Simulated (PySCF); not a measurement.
Isomers of C4H7N3S, one conformer each; single-point electronic energies without zero-point terms and without any empirical dispersion term.

Level: PBE0/pcSseg-1 in PySCF, non-relativistic, each on one gas-phase PBE0-D3(BJ)/def2-SVP geometry that isn't relaxed in the solvent. The solvent is an IEF-PCM continuum (cavity from Bondi-type radii × 1.2). The model holds no explicit solvent molecules, cavitation or dispersion.

```csv
isomer,"relative energy, gas (kcal/mol)",dipole (D)
`CSc1nncn1C`,0.0,4.55
`CN(C)C1=CN=NS1`,18.6,6.25
```

Task: How do the relative energies look in acetonitrile (ε = 35.69)?

Result: 
```
          isomer  relative energy, solvent (kcal/mol)  E(solvent) − E(gas) (kcal/mol)  dipole in solvent (D)
    `CSc1nncn1C`                                  0.0                           -11.7                   6.20
`CN(C)C1=CN=NS1`                                 21.4                            -8.9                   8.50
```

The order is unchanged. Conformers: `[CH3:1][S:2][c:3]1[n:4][n:5][cH:6][n:7]1[CH3:8]` with C1–S2–C3–N4 -2°. `CSc1nncn1C` gains most from the continuum, while `CN(C)C1=CN=NS1` has the largest gas-phase dipole. The gains span 2.8 kcal/mol, the gas-phase energies 18.6 kcal/mol.

Run times: 4 timed runs behind this (PBE0/pcSseg-1 NMR shielding; inputs of 15 atoms) took 25 to 43 s of wall time each, on one thread of AMD EPYC 7R43 or Intel Xeon Platinum 8259CL. The hosts were shared, so the times are rough.
